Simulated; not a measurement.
The gradient vanishes at this geometry of C3H7Al (drawn as C=[CH][AlH][CH3]).

```xyz
11

C      1.7885    -0.7196     0.4017
C      1.4557     0.4873    -0.0932
Al    -0.4051     1.0018    -0.4193
C     -1.8476    -0.2724    -0.0170
H      1.0320    -1.4739     0.6459
H      2.8250    -1.0247     0.5900
H      2.2888     1.1717    -0.3054
H     -0.7197     2.4574    -1.0102
H     -1.7335    -1.2049    -0.5936
H     -1.8434    -0.5627     1.0464
H     -2.8410     0.1400    -0.2451
```
Charge 0, spin multiplicity 1.

Minimum or saddle, according to PBE/def2-TZVP, restricted?

First-order saddle, 48i cm⁻¹. Harmonic wavenumbers (cm⁻¹): 48i, 96, 115, 288, 312, 459, 553, 579, 652, 657, 743, 967 (the lowest ones). The lowest imaginary mode moves mainly H9, H10, H11. Stepping along it and relaxing lowers the energy by 0.14 kcal/mol: the bonds are kept (that point against this one: another conformation, C–Al–C–H torsions 0/121/122/180° against 59/180°), and the point group is then Cs (minimum). Another start of this set ends 0.33 kcal/mol lower than the final point (same bonds; that end against this one: another conformation, C–Al–C–C torsions 180° against 0°; Cs). The multiplicity was held at 1; other spin states were not compared, and one may lie lower.
